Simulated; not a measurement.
```yaml
crystal:
  periodic: [false, false, false]
  atoms:
    - {symbol: F, position_ang: [0.625703, -1.619322, 2.058641]}
    - {symbol: C, position_ang: [0.329373, -0.811595, 1.036212]}
    - {symbol: C, position_ang: [1.308778, 0.024476, 0.535780]}
    - {symbol: C, position_ang: [0.982804, 0.855439, -0.525324]}
    - {symbol: C, position_ang: [-0.290709, 0.851815, -1.073851]}
    - {symbol: C, position_ang: [-1.232000, -0.004167, -0.535406]}
    - {symbol: F, position_ang: [-2.464544, -0.020971, -1.051303]}
    - {symbol: C, position_ang: [-0.952018, -0.848893, 0.521278]}
    - {symbol: H, position_ang: [2.297893, 0.016019, 0.974472]}
    - {symbol: H, position_ang: [1.736031, 1.518923, -0.932811]}
    - {symbol: H, position_ang: [-0.560086, 1.494328, -1.901790]}
    - {symbol: H, position_ang: [-1.704124, -1.511354, 0.928100]}
basis:
  gaussian: {orbitals: def2-SVPD}
magnetization: {spin_polarized: true, initial_magnetization: 0}
hamiltonian: {xc: {name: HF}}
smearing: {width: 0.1}
```

```sh
$ dft run in.yaml --threads 2 --pin off --events-out ev --progress --plain --max-ram 22528MiB --backend cpu
```

Task: How does the program answer? (An estimate is asked.)

Result: Computed: The input was rejected before any iteration.
```
Error: YAML parse error: error: line 20 column 1: unknown field `smearing`, expected one of crystal, accuracy, basis, kpoints, hamiltonian, magnetization, projection, total_charge, correlation, batch, efield, external_charges, scf, relax, neb, saddle, md, ramp, phonons, dielectric, real_time, elastic, magnetic_configurations, gw, evaluate, workflow, output, checkpoint, execution
18 | magnetization: {spin_polarized: true, initial_magnetization: 0}
19 | hamiltonian: {xc: {name: HF}}
20 | smearing: {width: 0.1}
```
